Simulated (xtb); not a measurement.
HKO, triplet, at the geometry of the source list (GFN-xTB shapes and energies of metal compounds can be far from the true ones) (a higher spin typed on purpose: for a closed-shell molecule this is an excited state).

Here is a job for xtb.
```
$ xtb mol.xyz --gfn 1 --uhf 2 --vomega --json

# file mol.xyz
3

K     -1.19540000    -0.72060000    -0.97020000
O      0.41450000    -0.04720000     0.31440000
H      0.78090000     0.76790000     0.65580000
```

### Question
What does this run give for the vertical ionisation energy (with the method's empirical shift), vertical electron affinity (with the method's empirical shift)?

### Answer

```yaml
vertical ionisation energy (with the method's empirical shift): 2.94 eV
vertical electron affinity (with the method's empirical shift): 5.83 eV
```
